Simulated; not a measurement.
A set of 12 reactions (ligand exchange), with CCSD(T)/CBS values in kJ/mol:

```csv
reaction,ΔE
`[OH][GaH][O][SiH3]` + `OC(O)=S` → `OC(=S)O[SiH3]` + `[OH][GaH][OH]`,6.2
`C=C[SiH2][NH][GeH3]` + CH₃OH → `CO[SiH2][NH][GeH3]` + `C=C`,-102.6
`C[Si](C)(C)[CH2][Ga]([F])[F]` + `[NH2][GaH2]` → `[F][Ga]([F])[NH][GaH2]` + `C[Si](C)(C)C`,-22.3
`F[CH2][In]([SH])[Cl]` + H₂S → `[SH][In]([SH])[Cl]` + `CF`,-121.6
`NCS[SiH2]O` + `[SiH3]CS` → `O[SiH2]SC[SiH3]` + `NCS`,16.8
`F[SiH](Cl)[SiH2]Cl` + H–F → `F[SiH](F)[SiH2]Cl` + HCl,-38.7
`Cl[Si]1(I)CO1` + H–F → `F[Si]1(Cl)CO1` + HI,-47.9
`NCS[SiH2]O` + `O[Si](O)(O)S` → `O[SiH2]S[Si](O)(O)O` + `NCS`,-1.0
`C=C[Si](F)(F)C=C` + HCl → `C=C[Si](F)(F)Cl` + `C=C`,-94.8
`[CH3][Ga]([F])[Br]` + HBr → `[CH3][Ga]([Br])[Br]` + H–F,-46.7
`[SiH3][CH]1[GaH][Se]1` + `CN[SiH2]Cl` → `CN([SiH3])[SiH2]Cl` + `[CH2]1[GaH][Se]1`,-33.2
`C[S][Ti]([F])([F])[F]` + HCl → `C[S][Ti]([F])([F])[Cl]` + H–F,6.6
```

Gas-phase electronic energies from the program, PBE0-D4/def2-TZVP geometries. CCSD(T)/CBS adds triple-zeta CCSD(T) − MP2 to the extrapolated MP2 energy (def2 sets, frozen cores). This one scheme is used for every species. Functionals use def2-TZVPP. B3LYP here is the variant with VWN-RPA as its local correlation; programs differ in this. def2 core potentials past Kr. For Br, Ga, Ge, I, In, Se, Ti outer-core shells are correlated without core-valence functions, which leaves a few kJ/mol of doubt a bond. Scalar relativity is left out up to krypton. Each species was taken in one conformer, which may not be the lowest.

Problem. Give the mean, mean absolute and largest difference (level minus CCSD(T)/CBS, kJ/mol) for: r2SCAN-D4, PBE0-D4, ωB97X-V, B2PLYP, PBE, PBE0, B3LYP, HF/def2-TZVPP, MP2/def2-TZVPP, SCS-MP2/def2-TZVPP, CCSD(T)/def2-TZVPP, SCS-MP2/def2-QZVPP, HF/CBS(def2), CCSD/CBS(def2). (An estimate is asked.)

Solution. Computed: 
| level | mean | mean absolute | largest |
| --- | --- | --- | --- |
| r2SCAN-D4 | 1.7 | 4.4 | 12.6 |
| PBE0-D4 | 3.0 | 3.1 | 7.1 |
| ωB97X-V | 1.3 | 5.0 | 19.5 |
| B2PLYP | -0.1 | 6.0 | -14.4 |
| PBE | 6.0 | 6.2 | 15.1 |
| PBE0 | 3.2 | 3.7 | 10.7 |
| B3LYP | 1.6 | 8.5 | -19.9 |
| HF/def2-TZVPP | -4.8 | 13.9 | -33.4 |
| MP2/def2-TZVPP | -1.1 | 1.8 | -6.0 |
| SCS-MP2/def2-TZVPP | -1.3 | 4.0 | -10.4 |
| CCSD(T)/def2-TZVPP | -0.2 | 3.8 | -10.9 |
| SCS-MP2/def2-QZVPP | -1.2 | 2.9 | -7.9 |
| HF/CBS(def2) | -5.1 | 14.8 | -34.8 |
| CCSD/CBS(def2) | -0.3 | 2.1 | 6.7 |

The largest T1 diagnostic in the set is 0.025, for `C[S][Ti]([F])([F])[Cl]` (customary mark 0.02).

CCSD(T)/CBS is a level of theory with its own doubt, and the functionals carry their triple-zeta basis error, so these figures describe this set and don't rank the functionals.

Wall times of runs on species here (2 to 19 atoms): PBE0-D4/def2-TZVPP single point (40 runs), 0.15 to 15 s each on 2 to 4 threads, plus one NVIDIA H100 GPU for 6 of the runs; wB97X-V/def2-TZVPP single point (40 runs), 0.4 to 14 s each on 2 to 4 threads, plus one NVIDIA H100 GPU for 6 of the runs; PBE0-D4/def2-TZVP relaxation (40 runs), 0.6 s to 2.6 min each on 2 to 4 threads, plus one NVIDIA H100 GPU for 6 of the runs; PBE0-D4/def2-TZVP vibrational analysis (33 runs), 1.2 s to 5.3 min each on 2 to 4 threads, plus one NVIDIA H100 GPU for 2 of the runs. They ran on various AMD EPYC, Arm Neoverse and Intel Xeon processors (where recorded). Some hosts and some GPUs were shared, so the times are rough. The program was a development build.
